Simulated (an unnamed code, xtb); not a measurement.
**Isomers of C2H6ClFSi2 in order of energy**

4 gas-phase structures of C2H6ClFSi2, from a drawn sample of its isomers (lower ones may exist). Each was relaxed with GFN2-xTB:

A. `F/C(=C/[SiH3])[SiH2]Cl`, a singlet
B. `F[C@@H]1C[Si@H](Cl)[SiH2]1`, a singlet
C. `F[Si@]1(Cl)CC[SiH2]1`, a singlet
D. `F[C@@H]1[SiH2]C[Si@@H]1Cl`, a singlet

Task: Which do you expect lowest at r2SCAN-D4/def2-SVP//GFN2-xTB, and how would the others follow?

Result: Calculated order at r2SCAN-D4/def2-SVP//GFN2-xTB: C (0.0), D (183.7), B (210.3), A (229.8) kJ/mol.

Energies above the lowest of each column, in kJ/mol; the last columns are at r2SCAN-D4/def2-SVP geometries and were run for some of them only (a dash: not run or not comparable):

```tsv
structure	GFN2-xTB	HF/STO-3G	r2SCAN-D4/def2-SVP//GFN2-xTB	r2SCAN-D4/def2-SVP	CCSD(T)/def2-SVP + ΔMP2/def2-TZVPP
C	0.0	0.0	0.0	0.0	0.0
D	165.4	60.1	183.7	177.7	187.6
B	154.0	88.2	210.3	209.7	228.3
A	138.2	174.2	229.8	–	–
```

Every level run on C puts it lowest or level with the lowest. Flexible structures stand in one conformer each, not always the lowest. Frequencies (GFN2-xTB) were run for B, C, D alone. The ΔMP2 step shifts differences by up to 16.3 kJ/mol, which makes them less sure. ΔMP2 is the change of the MP2 energy from the smaller to the larger basis.

Over these structures GFN2-xTB departs from r2SCAN-D4/def2-SVP//GFN2-xTB by 32.4 kJ/mol on average once a common shift is removed. The r2SCAN-D4/def2-SVP//GFN2-xTB energy: about 3.8 s on a shared host (unnamed code, xtb 6.7.1).
